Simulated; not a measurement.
No+, 101 electrons, occupied as [Rn] 5f13 7s0.5 7p1.5 (fractional occupations, a model configuration). Method: Dirac Kohn-Sham, PBEsol, spin-unpolarised, spherical densities, point nucleus; open shells fill j = l - 1/2 first; computed with a radial shooting solver on a logarithmic mesh with Libxc functionals.

Radial electron density D(r) = 4 pi r^2 rho(r):

r (bohr)   D(r) (e/bohr)
0.0006835          27.23
0.0009488          39.92
0.001307           56.81
0.001814           79.23
0.002518           106.1
0.003496           134.5
0.004852           158.3
0.006736           169.5
0.009276           164.0
0.01288            149.4
0.01788            148.5
0.02482            175.8
0.03445            202.0
0.04782            184.6
0.06586            165.9
0.09142            196.3
0.1269             179.2
0.1762             132.5
0.2446             152.1
0.3395             102.2
0.4675             56.54
0.649              52.26
0.901              32.70
1.251              17.22
1.736              6.803
2.391              1.944
3.319             0.8385
4.608             0.3959
6.396            0.07783
8.879           0.004700

D(r) has 5 maxima, at r = 0.00707, 0.0359, 0.102, 0.247, 0.540 bohr, and minima at 0.0155, 0.0633, 0.178, 0.527 bohr, inside which lie 2.14, 10.74, 30.25, 64.97 electrons.

Timing: the calculation behind this took 0.46 s on one thread (processor not recorded).
